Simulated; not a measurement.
Isolated molecules relaxed with PBE0-D4/def2-TZVP; ΔE leaves out vibrations. CBS: MP2 limit from def2 TZ/QZ plus the TZ coupled-cluster correction, frozen cores. This one scheme is used for every species. DFT in def2-TZVPP. For Br outer-core shells are correlated without core-valence functions, which leaves a few kJ/mol of doubt a bond. Scalar relativity is left out up to krypton. Each species was taken in one conformer, which may not be the lowest.

Reaction (cleavage of the Si–Si bond): `F[SiH2][SiH](F)Br` + `O=CO` → `O=CO[SiH](F)Br` + `F[SiH3]`

`F[SiH2][SiH](F)Br`:

```xyz
8

F    -1.981    1.085   -0.157
Si   -0.425    1.007   -0.536
Si    0.505   -0.824    0.607
F     2.066   -0.880    0.269
Br   -0.447   -2.677   -0.133
H    -0.298    0.813   -2.001
H     0.216    2.284   -0.130
H     0.365   -0.809    2.081
```

`O=CO`:

Z-matrix (Å, degrees):
```
C
O 1 1.194
O 1 1.335 2 125.1
H 1 1.099 2 125.1 3 -180.0
H 3 0.969 1 107.3 2 0.0
```

`O=CO[SiH](F)Br`:

```xyz
8

O    -0.171   -1.813    0.627
C    -0.526   -0.820    1.186
O    -0.335    0.420    0.714
Si    0.458    0.670   -0.731
F     0.642    2.239   -0.767
Br   -0.792    0.075   -2.418
H    -1.048   -0.794    2.152
H     1.773    0.023   -0.764
```

`F[SiH3]`:

```xyz
5

F     1.446   -0.038    0.584
Si   -0.037    0.001   -0.015
H    -0.995    0.053    1.114
H    -0.247   -1.225   -0.820
H    -0.166    1.209   -0.864
```

```
    level  ΔE (eV)
r2SCAN-D4    -1.06
   r2SCAN    -1.05
```

Q: What does CCSD(T)/CBS give? (An estimate is asked.)

A: The calculation gave: -1.14 eV. The listed levels differ from it by 0.08, 0.09 eV.

Largest T1 diagnostic among the species: 0.016.

From PBE to PBE0 (25 % exact exchange), in def2-TZVPP and without D4, ΔE moves by −0.10 eV. In def2-TZVPP, CCSD(T) changes the Hartree–Fock value by +0.13 eV (the triples alone add +0.02 eV) and MP2 changes it by +0.06 eV.

CCSD(T)/CBS has its own doubt, a few kJ/mol and more with outer-core shells, so smaller differences from it don't rank the levels.

Wall times of runs on species here (5 to 8 atoms): PBE0-D4/def2-TZVPP single point (4 runs), 0.55 to 4.2 s each; r2SCAN-D4/def2-TZVPP single point (4 runs), 1.4 to 6 s each; PBE0-D4/def2-TZVP relaxation (4 runs), 2.8 to 62 s each; CCSD(T)/def2-TZVPP single point (4 runs), 1.4 s to 5.4 min each; PBE0-D4/def2-TZVP vibrational analysis (3 runs), 7.5 to 51 s each. They ran on 2 to 4 threads of various AMD EPYC and Arm Neoverse processors (where recorded). Some hosts were shared with other jobs. The program was a development build.
